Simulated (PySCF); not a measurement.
Spectra and structures to be paired. Method: PySCF 2.14.0, density-fitted response routines, TDDFT PBE0/def2-SVPD, vertical, gas phase, core orbitals frozen in the response. Geometries: GFN2-xTB; one conformer of each isolated species. Triplets are in the Tamm–Dancoff approximation.

A. `C=CPCCC`
B. `O=Cc1cpcc([SiH3])c1`
C. `C#C[C@@H](F)C#CC#N`

Lowest singlet levels (six at most, fewer where fewer were computed) with oscillator strengths:

1. 255 nm (f 0.002); 235 nm (f 0.009); 227 nm (f 0.007); 222 nm (f 0.001); 203 nm (f 0.044); 193 nm (f 0.044); T1 4.04 eV
2. 348 nm (f 0.000); 291 nm (f 0.037); 283 nm (f 0.002); 263 nm (f 0.006); 254 nm (f 0.039); 250 nm (f 0.006); T1 3.01 eV
3. 224 nm (f 0.179); 202 nm (f 0.060); 195 nm (f 0.007); 180 nm (f 0.020); 177 nm (f 0.037); 174 nm (f 0.089); T1 3.98 eV

Question: Which spectrum belongs to which structure?

Answer: 1 = C, 2 = B, 3 = A.
- A: S1 at 5.54 eV, HOMO→LUMO (94%); Löwdin shares by element: HOMO phosphorus 48%, carbon 39% or more; LUMO carbon 64% or more, phosphorus 12%, hydrogen 6% or more (atoms not listed hold the other 18%); HOMO -6.59 and LUMO -0.15 eV.
- B: S1 at 3.57 eV, HOMO-1→LUMO (85%); Löwdin shares by element: HOMO carbon 47% or more, phosphorus 29% (atoms not listed hold the other 24%); LUMO carbon 44% or more, oxygen 15% (atoms not listed hold the other 41%); HOMO -7.61 and LUMO -2.48 eV.
- C: S1 at 4.87 eV, HOMO→LUMO (54%), HOMO-1→LUMO (33%); Löwdin shares by element: HOMO carbon 76% or more (atoms not listed hold the other 24%); LUMO carbon 53% or more, nitrogen 18% (atoms not listed hold the other 29%); HOMO -8.81 and LUMO -2.22 eV.

Cost: 3 timed runs behind this (TDDFT PBE0/def2-SVPD; inputs of 10 to 17 atoms) took 20 to 51 s of wall time each, on one thread of Arm Neoverse V1 or Arm Neoverse V2 (where recorded). Some hosts were shared with other jobs.
